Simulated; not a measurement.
Polarisability of the krypton ion Kr6+, [Ar] 3d10 4s2, at imaginary frequency. All-electron calculation, scalar-relativistic Kohn-Sham, exchange-only LDA, spin-polarised, spherical densities, finite nucleus; Fermi nuclear charge, rms radius 4.1884 fm. Program: a radial shooting solver on a logarithmic mesh with Libxc functionals. Response by self-consistent Sternheimer equations with the Hartree and adiabatic exchange-only LDA kernel, the relativistic mass of each level held fixed and spin-orbit coupling left out.

| w (hartree) | alpha1(iw) (bohr^3) | alpha2(iw) (bohr^5) |
|---|---|---|
| 0.00266 | 2.641 | 3.016 |
| 0.0143 | 2.640 | 3.015 |
| 0.0360 | 2.636 | 3.014 |
| 0.0697 | 2.623 | 3.011 |
| 0.118 | 2.591 | 3.001 |
| 0.186 | 2.521 | 2.979 |
| 0.280 | 2.384 | 2.935 |
| 0.413 | 2.145 | 2.845 |
| 0.605 | 1.781 | 2.674 |
| 0.892 | 1.325 | 2.363 |
| 1.35 | 0.8753 | 1.863 |
| 2.12 | 0.5278 | 1.217 |
| 3.59 | 0.3001 | 0.6170 |
| 6.94 | 0.1498 | 0.2326 |
| 17.5 | 0.04536 | 0.05325 |

Static values: alpha1 = 2.641 bohr^3 (0.3914 angstrom^3; uncoupled 4.352), alpha2 = 3.016 bohr^5, alpha3 = 6.409 bohr^7. C6 = 5.070, C8 = 37.88, triple-dipole C9 = 9.297 atomic units. One-pole (London) frequency 4 C6 / (3 alpha1^2) = 0.969 hartree, against 3.720 for minus the highest occupied eigenvalue.

The run behind this took 0.54 s of wall time on one thread (processor not recorded).
